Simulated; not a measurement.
Start from `B[SiH2][SiH](C)F` and change one element to get `B[SiH2][SiH](C)Cl`.

PBE0-D4/def2-TZVP geometries, multiplicity 1. Each molecule was computed in one conformer, which needn't be the lowest.

```
                                          property  `B[SiH2][SiH](C)F`
               HOMO energy (B3LYP/def2-TZVPP) / eV               -7.56
size of the dipole moment (ωB97M-V/def2-TZVPP) / D                1.46
           HOMO–LUMO gap (ωB97M-V/def2-TZVPP) / eV                9.22
             HOMO–LUMO gap (B3LYP/def2-TZVPP) / eV                4.93
  size of the dipole moment (B3LYP/def2-TZVPP) / D                1.53
             LUMO energy (ωB97M-V/def2-TZVPP) / eV               -0.53
```

**Question.** Give the same properties after the change, and the shifts. (Estimate.)

**Answer.** The calculation gave: 
```tsv
property	`B[SiH2][SiH](C)Cl`	shift
HOMO energy (B3LYP/def2-TZVPP) / eV	-7.20	0.36
size of the dipole moment (ωB97M-V/def2-TZVPP) / D	2.57	1.11
HOMO–LUMO gap (ωB97M-V/def2-TZVPP) / eV	10.27	1.05
HOMO–LUMO gap (B3LYP/def2-TZVPP) / eV	6.09	1.16
size of the dipole moment (B3LYP/def2-TZVPP) / D	2.57	1.04
LUMO energy (ωB97M-V/def2-TZVPP) / eV	0.83	1.36
```

With PBE0 the HOMO rises by 0.37 eV and the LUMO rises by 1.48 eV, so the gap widens by about 1.11 eV. PBE moves the HOMO by 0.38 eV and ωB97M-V by 0.31 eV. Dipoles are sizes alone; their direction can turn.

B3LYP here is the variant with VWN-RPA as its local correlation; programs differ in this.

Positive LUMOs are unbound, so they and the gaps depend on the basis.

Wall-clock times of runs on species here (13 atoms): PBE0-D4/def2-TZVPP single point (2 runs), 3.1 to 5.5 s each; B97M-V/def2-TZVPP single point, 8 s; wB97M-V/def2-TZVPP single point (2 runs), 11 to 18 s each; PBE0-D4/def2-TZVP relaxation (2 runs), 46 s to 1.9 min each; PBE0-D4/def2-TZVP vibrational analysis, 2.6 min. They ran on 4 threads of AMD EPYC 7B13 or Arm Neoverse V2. The hosts were shared with other jobs. The program was a development build.
